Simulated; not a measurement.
Values are calculated unless marked as measured or tabulated.
Problem. Coulomb parameter of the 4f shell of the promethium ion Pm3+ in the model configuration [Xe] 4f3 5d1, as a second difference U = [E(n + 0.25) + E(n - 0.25) - 2 E(n)] / (0.25)^2 with all orbitals relaxed. "Bare": the charge of the atom changes with n. "Screened": the 5d shell takes up the change at fixed total charge, which measures U(4f,4f) + U(5d,5d) - 2 U(4f,5d). Level of theory: scalar-relativistic Kohn-Sham, r2SCAN, spin-unpolarised, spherical densities, finite nucleus; meta-GGA in the generalised Kohn-Sham scheme; Fermi nuclear charge, rms radius 4.962 fm (a radial shooting solver on a logarithmic mesh with Libxc functionals). Estimate both.

Solution. U(bare) = 19.029 eV, U(screened by 5d) = 5.288 eV, against the Slater integral F0(4f,4f) = 28.483 eV with frozen orbitals.

Cost: 5 timed runs behind this took 0.11 to 0.12 s of wall time each (median 0.11 s), on one thread (processor not recorded).
